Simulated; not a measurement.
Harmonic frequencies (cm⁻¹) at PBE0-D4/def2-TZVP from the program: 134, 151, 218, 248, 310, 381, 488, 542, 589, 665, 816, 850, 869, 968, 1128, 1999, 2717, 3973.

Each molecule was computed in one conformer, which needn't be the lowest.

Q: Which molecule is it?
A. `C/C(Cl)=C\O`
B. `[OH][AlH][S]BF`
C. `[SiH3][SiH]1BO1`
D. `FC1=[CH][InH][S]1`

A: B.

Wall times of runs on species here: PBE0-D4/def2-TZVP vibrational analysis (4 runs), 1.8 to 2.9 min each. They ran on 2 to 4 threads of various AMD EPYC, Arm Neoverse and Intel Xeon processors, plus one NVIDIA H100 GPU for one of the runs. Shared hosts and GPUs; development build.
